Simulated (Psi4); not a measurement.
Input for Psi4:
```
memory 2 GB

molecule mol {
-1 2
C    -0.752700    0.104800   -0.013400
C     0.752700   -0.104800    0.013400
H    -1.219900   -0.559000   -0.737500
H    -1.052825    1.386300   -0.354775
H    -1.186000   -0.097800    0.963600
H     0.992800   -1.130000    0.286500
H     1.219900    0.559000    0.737500
H     1.186000    0.097800   -0.963600
}

set {
  basis 3-21g
  reference uhf
  stability_analysis check
  scf_type pk
}

energy('scf')
print_variables()
```

Task: What is the computed <S^2> (HF/3-21G run with Psi4 1.11)?

Result: 0.755

Task: What is the computed nuclear repulsion energy (HF/3-21G)?

Result: 41.6360 Eh

Task: Predict the total energy from HF/3-21G.

Result: -78.5445 Eh

Task: Predict the number of basis functions from HF/3-21G.

Result: 30

A gas-phase anion may not be bound at this level; its values then depend on the basis.

These values belong to the state on which the SCF converged, which isn't shown to be the lowest.
